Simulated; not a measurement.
`C#C[SiH2]C=O` + `BO` → `BO[SiH2]C#C` + `C=O`  (ligand exchange at the Si–C bond)

Calculated with an electronic-structure code (gas phase, PBE0-D4/def2-TZVP geometries, no zero-point term in ΔE). CCSD(T)/CBS is the MP2 limit (def2-TZVPP, def2-QZVPP) plus CCSD(T) − MP2 in def2-TZVPP, frozen cores. This one scheme is used for every species. Each species was taken in one conformer, which may not be the lowest.

```json
{"level": "MP2/CBS(def2)", "ΔE (kJ/mol)": "-109.6"}
{"level": "CCSD/CBS(def2)", "ΔE (kJ/mol)": "-109.3"}
```

Question: What does CCSD(T)/CBS give? (Best estimate.)

Answer: Computed: -105.6 kJ/mol. The listed levels differ from it by -4.0, -3.7 kJ/mol.

Largest T1 diagnostic among the species: 0.015.

From BLYP to BHLYP (50 % exact exchange), in def2-TZVPP and without D4, ΔE moves by −19.6 kJ/mol. At CCSD(T), def2-SVP lies +10.7 kJ/mol from the extrapolated value and def2-TZVPP +0.1 kJ/mol. In def2-TZVPP, CCSD(T) changes the Hartree–Fock value by +21.1 kJ/mol (the triples alone add +3.6 kJ/mol) and MP2 changes it by +17.1 kJ/mol.

CCSD(T)/CBS has its own doubt, a few kJ/mol and more with outer-core shells, so smaller differences from it don't rank the levels.

Wall-clock times of runs on species here (4 to 10 atoms): PBE0-D4/def2-TZVPP single point (4 runs), 0.35 to 4.1 s each; PBE0-D4/def2-TZVP vibrational analysis (4 runs), 4 s to 3.2 min each. They ran on 2 threads of Arm Neoverse V1 or Intel Xeon Platinum 8488C (where recorded). Some hosts were shared, so the times are rough. The program was a development build.
